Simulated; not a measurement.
C3H10FNSn (`C[N](C)[SnH]([CH3])[F]`). Total charge 0; spin multiplicity 1. Sn takes the def2 core potential.

Z-matrix (Å, degrees):
```
C
N 1 1.442
H 1 1.099 2 110.3
H 1 1.101 2 113.1 3 -120.1
H 1 1.093 2 111.0 3 118.7
C 2 1.442 1 112.9 3 59.7
Sn 2 2.002 1 120.2 3 -149.0
H 6 1.099 2 110.3 1 -59.9
H 6 1.093 2 110.9 1 -178.7
H 6 1.101 2 113.0 1 60.2
C 7 2.119 2 110.4 1 38.3
F 7 1.943 2 108.7 1 -75.1
H 7 1.703 2 108.0 1 172.7
H 11 1.090 7 110.3 2 49.2
H 11 1.090 7 108.8 2 -71.2
H 11 1.089 7 109.7 2 169.7
```

Task: List the harmonic frequencies (cm⁻¹, unscaled) at PBE0-D4/def2-TZVP. (Estimate.)

Result: Computed: 50, 63, 88, 120, 147, 188, 236, 251, 271, 307, 537, 539, 556, 577, 595, 771, 777, 1001, 1092, 1119, 1160, 1229, 1236, 1289, 1441, 1450, 1452, 1467, 1468, 1476, 1501, 1517, 1962, 2971, 2975, 3018, 3026, 3073, 3099, 3100, 3173, 3173.

Task: Is this a minimum?

Result: Yes, all 42 modes are real.

Task: Give the ideal-gas thermochemistry at 298.15 K and 1 bar (rigid rotor, harmonic oscillator; point group C1, symmetry number 1).

Result: Zero-point energy 332.2 kJ/mol; H(298) − E = 361.7 kJ/mol; entropy 423.6 J/(mol·K), of which translation 174.8, rotation 118.9, vibration 129.9; G(298) − E = 235.4 kJ/mol. Modes under 100 cm⁻¹ are hindered rotations or soft bends, so the harmonic entropy is rough.

Wall times of runs on this molecule (16 atoms): PBE0-D4/def2-TZVP relaxation, 51 s; PBE0-D4/def2-TZVP vibrational analysis, 2.2 min. They ran on one NVIDIA H100 GPU, with 2 threads (processor not recorded). Some GPUs were shared, so the times are rough. The program was a development build.
